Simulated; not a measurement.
Isolated molecules relaxed with PBE0-D4/def2-TZVP; ΔE leaves out vibrations. CBS: MP2 limit from def2 TZ/QZ plus the TZ coupled-cluster correction, frozen cores. This one scheme is used for every species. Functionals use def2-TZVPP. B3LYP here is the variant with VWN-RPA as its local correlation; programs differ in this. One conformer a species, not always the lowest.

Consider the ligand exchange at the Si–C bond: `OCC[SiH2]S` + `C=N` → `C=N[SiH2]S` + `CCO`.

`OCC[SiH2]S`:

```xyz
13

O    -0.448   -1.099    1.175
C     0.850   -0.599    0.890
C     0.857   -0.091   -0.535
Si   -0.517    1.150   -0.872
S    -2.384    0.231   -1.347
H    -0.488   -1.352    2.100
H     1.101    0.221    1.576
H     1.601   -1.389    1.025
H     0.762   -0.923   -1.239
H     1.817    0.396   -0.739
H    -0.627    2.058    0.304
H    -0.196    1.969   -2.070
H    -2.329   -0.571   -0.269
```

`C=N`:

Z-matrix (Å, degrees):
```
C
N 1 1.261
H 1 1.096 2 124.9
H 1 1.092 2 118.8 3 -180.0
H 2 1.021 1 111.0 3 -0.0
```

`C=N[SiH2]S`:

```xyz
9

C    -1.352    0.347   -1.139
N    -0.639   -0.451   -0.478
Si    0.392    0.020    0.841
S     2.427   -0.355    0.345
H    -1.405    1.432   -0.953
H    -1.975   -0.020   -1.963
H    -0.036   -0.775    2.015
H     0.340    1.480    1.137
H     2.247   -1.679    0.196
```

`CCO`:

Z-matrix (Å, degrees):
```
C
C 1 1.513
H 1 1.092 2 110.6
H 1 1.093 2 110.8 3 120.4
H 1 1.095 2 111.1 3 -120.1
O 2 1.413 1 112.9 3 56.8
H 2 1.099 1 110.2 3 -178.8
H 2 1.093 1 110.3 3 -60.9
H 6 0.961 2 108.2 1 58.8
```

**Question.** Is it downhill or uphill in electronic energy at CCSD(T)/CBS, and by how much? (Best estimate.)

**Answer.** Computed: Downhill: ΔE = -0.39 eV.

**Question.** What do these levels give: B2PLYP, r2SCAN, PBE0, B3LYP, MP2/def2-TZVPP, MP2/CBS(def2)? (Best estimate.)

**Answer.** Computed: B2PLYP -0.48, r2SCAN -0.44, PBE0 -0.42, B3LYP -0.51, MP2/def2-TZVPP -0.41, MP2/CBS(def2) -0.42 eV.

Largest T1 diagnostic among the species: 0.013.

In def2-TZVPP, CCSD(T) changes the Hartree–Fock value by +0.19 eV (the triples alone add +0.02 eV) and MP2 changes it by +0.16 eV. The D4 term adds +0.07 eV with B3LYP and +0.04 eV with PBE0; it sums over pairs of atoms, weighted by their polarisabilities, and B3LYP, whose exchange is more repulsive, gets the larger term.

Wall times of runs on species here (5 to 13 atoms): PBE0-D4/def2-TZVPP single point (4 runs), 0.8 to 3.2 s each on 2 to 4 threads; PBE0-D4/def2-TZVP relaxation (4 runs), 8.5 to 40 s each on 2 to 4 threads; CCSD(T)/def2-TZVPP single point (4 runs), 2.5 s to 3.3 min each on 2 to 4 threads; PBE0-D4/def2-TZVP vibrational analysis (3 runs), 11 s to 1.8 min each on 2 threads. They ran on Arm Neoverse V2 or Intel Xeon Platinum 8488C (where recorded). Some hosts were shared, and the program was a development build.
